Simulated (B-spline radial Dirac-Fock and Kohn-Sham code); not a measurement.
# Binding energies of I⁵⁺

System: the I⁵⁺ ion, configuration 1s2 2s2 2p6 3s2 3p6 3d10 4s2 4p6 4d10 5s2, inside a Watson sphere of charge -5 and radius 2 Å (a model of the Madelung potential; inside it an electron's potential energy is raised by 36.0 eV); nuclear rms radius 4.75 fm (A = 127).

Input of the calculation (task.json; shells as n, l, electrons):

```json
{"items": [{
  "Z": 53,
  "q": 5,
  "cfg": [[1, 0, 2], [2, 0, 2], [2, 1, 6], [3, 0, 2], [3, 1, 6], [3, 2, 10], [4, 0, 2], [4, 1, 6], [4, 2, 10], [5, 0, 2]],
  "A": 127,
  "rrms": 4.75,
  "watson": [-5, 2.0],
  "do": ["binding"]
}]}
```

Run with: `python xray_run.py task.json out`

Calculated with an atomic code on a B-spline grid, using multi-electron Dirac-Fock with separately optimised hole states, Breit and Lamb-shift corrections added in first order. Correlation and solid-state effects are left out. Energies are counted from the vacuum level.

All terms are in eV, carry their sign (relaxation lowers the binding energy) and add up to the binding energy; ⟨r⟩ is the mean radius of the orbital in the initial state.

```csv
subshell,−ε (Koopmans),relaxation,Breit,QED,binding energy,⟨r⟩ (bohr)
K (1s),33385.4,-64.52,-76.89,-39.19,33204.8,0.027
L1 (2s),5276.3,-33.38,-7.31,-4.94,5230.7,0.117
L2 (2p1/2),4937.8,-36.97,-12.33,0.35,4888.9,0.099
L3 (2p3/2),4637.9,-35.62,-8.08,-0.20,4594.0,0.104
M1 (3s),1126.1,-13.11,-1.06,-1.01,1110.9,0.312
M2 (3p1/2),985.0,-13.67,-1.92,0.07,969.4,0.303
M3 (3p3/2),927.0,-13.12,-1.11,-0.03,912.7,0.314
M4 (3d3/2),681.7,-14.71,-0.61,0.10,666.4,0.285
M5 (3d5/2),669.7,-14.49,-0.28,0.07,655.0,0.289
N1 (4s),233.7,-3.20,-0.17,-0.20,230.1,0.740
N2 (4p1/2),181.9,-3.04,-0.32,0.02,178.6,0.774
N3 (4p3/2),170.5,-2.82,-0.16,0.00,167.6,0.800
N4 (4d3/2),85.83,-2.34,-0.04,0.02,83.48,0.900
N5 (4d5/2),83.99,-2.26,0.02,0.02,81.76,0.911
O1 (5s),36.53,-0.22,-0.03,-0.03,36.24,1.776
```

For the deepest level, K (1s), the Breit terms make up -0.232 % of the binding energy, QED -0.118 % and orbital relaxation -0.194 %.
